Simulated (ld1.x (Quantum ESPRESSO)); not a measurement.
## Transferability test, ultrasoft potential for neptunium (Np)

ld1.x (Quantum ESPRESSO) 7.5 input, shortened:

```
&input
   title='Np', zed=93., rel=1, dft='PZ', iswitch=3,
   config='[Rn] 5f4 6d1 7s1.5 7p0'
 /
 &inputp
   pseudotype=3, tm=.true., lloc=-1, rcloc=3.05,
   nlcc=.true., new_core_ps=.true., rcore=1.05,
   which_augfun='PSQ', rmatch_augfun_nc=.true.
 /
8
6S  1  0   2.00   0.00  1.80  2.05  0.0
7S  2  0   1.50   0.00  1.80  2.05  0.0
6P  2  1   6.00   0.00  2.45  3.35  0.0
7P  3  1   0.00   0.00  2.45  3.35  0.0
6D  3  2   1.00   0.00  2.00  2.75  0.0
6D  3  2   0.00   1.45  2.00  2.75  0.0
5F  4  3   4.00   0.00  1.45  1.60  0.0
5F  4  3   0.00  -0.05  1.45  1.60  0.0
 &test
   configts(1)='5f4 6s2 6p6 6d1 7s1.5 7p0'
 /
```

Energies are relative to the spin-unpolarised reference configuration 5f4 6s2 6p6 6d1 7s1.5 7p0; without spin polarisation the order of configurations can differ from experiment. Not all tests gave a result: test run stopped at test 4 of 9 (negative rho). The frozen-core shift is the all-electron ΔE with the core orbitals held at their reference shape minus the fully relaxed ΔE.

Its overlap operator is not positive definite in a basis up to 400 Ry (lowest eigenvalue p -3.44), so the file is unfit for use: the generalised eigenproblem breaks down once the basis is large enough, and its test numbers describe a broken file.

| valence configuration | charge | ΔE all-electron (eV) | error AE − PS (meV) | frozen-core shift (meV) |
| --- | --- | --- | --- | --- |
| 5f4 6s2 6p6 6d1 7s2 7p0 | 0 | -2.867 | +1.6 | -1.7 |
| 5f4 6s2 6p6 6d1 7s1 7p0 | +1 | 4.181 | -2.9 | +2.3 |
| 5f4 6s2 6p6 6d1 7s0 7p0 | +2 | 16.738 | -23 | +8.5 |

Levels in the configuration 5f4 6s2 6p6 6d1 7s2 7p0:

```json
{"level": "5f", "all-electron (eV)": "-4.409", "pseudo (eV)": "-4.396"}
{"level": "6s", "all-electron (eV)": "-50.181", "pseudo (eV)": "-50.170"}
{"level": "6p", "all-electron (eV)": "-24.126", "pseudo (eV)": "-24.119"}
{"level": "6d", "all-electron (eV)": "-2.420", "pseudo (eV)": "-2.419"}
{"level": "7s", "all-electron (eV)": "-4.479", "pseudo (eV)": "-4.479"}
```

A variational frozen-core shift is positive and of second order in the change. This column holds negative values, so the frozen-core run of ld1.x carries numerical noise or an error of first order here, and the column gives no more than the rough size of the effect.

The ghost test of this file was not conclusive.

Cost: the calculation behind this needed 3 s on one thread (processor not recorded).
